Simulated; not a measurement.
All-electron atom: the iridium ion Ir4+ in [Kr] 4d10 4f14 5s1.75 5p6 5d5 6d0.25 (fractional occupations, a model configuration). Calculated with a radial shooting solver on a logarithmic mesh with Libxc functionals: Dirac Kohn-Sham, PBEsol, spin-unpolarised, spherical densities, point nucleus; open shells are shared between the two j in proportion to 2j + 1.

Normalised radial functions P(r) = r R(r) (large component), r in bohr:

r          4f7/2    6p1/2
0.001654  0.0000   0.0058
0.002259  0.0000   0.0082
0.003087  0.0000   0.0118
0.004217  0.0000   0.0172
0.005761  0.0000   0.0252
0.007808  0.0000   0.0365
0.01067   0.0001   0.0527
0.01457   0.0004   0.0738
0.01991   0.0013   0.0976
0.0272    0.0039   0.1174
0.03686   0.0109   0.1197
0.05036   0.0300   0.0856
0.06879   0.0768   0.0025
0.09398   0.1795  -0.1087
0.1274    0.3685  -0.1718
0.174     0.6730  -0.0979
0.2377    1.0419   0.1079
0.3248    1.3316   0.2490
0.4437    1.3746   0.1094
0.6013    1.1441  -0.2210
0.8215    0.7535  -0.4006
1.122     0.3832  -0.1587
1.533     0.1425   0.3581
2.095     0.0354   0.7203
2.839     0.0054   0.6625
3.878     0.0004   0.3386
5.298     0.0000   0.0879
7.238     0.0000   0.0095
9.889     0.0000   0.0003

4f7/2: eigenvalue -111.08 eV, 0 radial nodes, <r> = 0.537 bohr, 90 % of the charge inside 0.871 bohr. 6p1/2 (empty): eigenvalue -34.671 eV, 4 radial nodes at r = 0.0693, 0.204, 0.494, 1.24 bohr, <r> = 2.54 bohr, 90 % of the charge inside 3.62 bohr.

Time and hardware: the calculation behind this took 0.22 s of wall time on one thread (processor not recorded).
